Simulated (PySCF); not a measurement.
Method: B3LYP-D3(BJ)/def2-TZVP // BP86-D3(BJ)/def2-SVP (PySCF 2.14.0). All species are isolated molecules in the gas phase. One relaxed conformer stands for a flexible species; it need not be the lowest. B3LYP has the VWN-RPA correlation part, as in Gaussian. 

Reference species: [Ti(CH3)3(SH)] (neutral, multiplicity 1).

* **HOMO**: -7.24 eV
* **charge on the central atom (Mulliken)**: 1.07 e
* **coordination number**: 4
* **mean distance from the central atom to its bonded neighbours**: 2.123 Å

After one change: the HOMO falls by 0.04 eV; the charge on the central atom (Mulliken) rises by 0.18 e; the coordination number stays essentially unchanged; the mean distance from the central atom to its bonded neighbours falls by 0.052 Å.

**Question.** Which change was made? The new species is one of these.
A. [Ti(CH3)4]
B. [Ti(CH3)(SH)3]
C. [Ti(SH)4]
D. [Ti(CH3)2(SH)2]

**Answer.** A, [Ti(CH3)4]
